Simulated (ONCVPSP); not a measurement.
## What one change does to a pseudopotential (actinium, ONCV)

| Property | Result |
| --- | --- |
| Element | Ac (Z = 89) |
| Generator | ONCVPSP 4.0.1 |
| Type | optimised norm-conserving Vanderbilt (ONCV) |
| Functional | LDA (Perdew-Wang 92) |
| Relativity | scalar-relativistic |
| Frozen core | [Rn] |
| Valence charge | 3 |
| Reference configuration | 6d1 7s1.75 7p0.25 |
| Partial waves | 7s: rc 3.85 bohr, ncon 5, nbas 8, qcut 1.6 1/bohr, 1 projector; 7p: rc 4.00 bohr, ncon 4, nbas 9, qcut 1.6 1/bohr, 2 projectors, debl 3.1 Ha; 6d: rc 2.90 bohr, ncon 3, nbas 6, qcut 3.5 1/bohr, 2 projectors, debl 3.1 Ha; f scattering state at 0.36 Ha: rc 3.20 bohr, ncon 3, nbas 6, qcut 3.8 1/bohr, 2 projectors, debl 2.7 Ha |
| Local potential | polynomial inside 2.25 bohr (lpopt 5, dvloc0 6 Ha) |
| Core correction | Teter function, fcfact 4.25, rcfact 1.45 |

In the f channel the program set the typed energies aside and used -0.016, 2.684 Ha.

Change: all radii but the core radius scaled by about 1.34 (s 5.14, p 5.34, d 3.88, f 4.28 bohr); local potential polynomial inside 3.00 bohr (lpopt 5, dvloc0 6 Ha).

Cutoffs: the cutoffs (Ha) at which the residual kinetic energy of the hardest occupied pseudo-wave falls to 1 and 0.1 mHa per electron; they do not see the model core or the augmentation charge, which bear on the density cutoff. Errors are all-electron minus pseudo energies relative to the spin-unpolarised reference configuration.

Question: What does the change do?

Answer: The potential gets softer (3.8 Ha and 6.6 Ha → 3.6 Ha and 4.7 Ha); a bound ghost appears in s, which as a rule spoils a file; of the 4 tests that both files solve, the error grows in 4 and shrinks in 0 by more than 15 % and 0.3 meV (median size 24.8 → 43.3 meV). A larger radius leaves more room for a smooth pseudo-wave, so fewer plane waves are needed. More of the atom is replaced by a form fitted at one configuration, so other configurations suffer.

| quantity | base | changed |
| --- | --- | --- |
| cutoff, loose | 3.8 Ha | 3.6 Ha |
| cutoff, tight | 6.6 Ha | 4.7 Ha |
| loose cutoff by channel | s 1.8 Ha, p 0.7 Ha, d 3.8 Ha | s 1.5 Ha, p 0.6 Ha, d 3.6 Ha |
| bound ghosts | none | s |
| GHOST(+) flags under 300 eV | p at 91.5 eV, f at 273.4 eV | p at 87.3 eV, p at 222.1 eV |
| error for 6d1 7s2 7p0, meV [ΔE -0.71 eV] | -0.5 | +0.9 |
| error for 6d1 7s1 7p0, meV [ΔE 5.74 eV] | -22 | +28 |
| error for 6d1 7s0 7p0, meV [ΔE 17.26 eV] | -167 | -201 |
| error for 6d1 7s0 7p2, meV [ΔE 5.32 eV] | -27 | -58 |
| rms error of d²Exc/dni dnj with the model core, mHa | 1.78 | 1.91 |

Base: The cutoffs count occupied waves only; projector 2 of the f channel, the hardest unoccupied one, needs 48 Ha at the loose tolerance. Changed file: The cutoffs count occupied waves only; projector 2 of the p channel, the hardest unoccupied one, needs 12 Ha at the loose tolerance. A true bound ghost makes a file unfit for plane-wave use even where its test errors are small: the radial tests pick states by their node count and pass the ghost by.

Of two timed runs behind this, the shorter took 6.7 s of wall time and the longer 9.8 s, on one thread (processor not recorded).
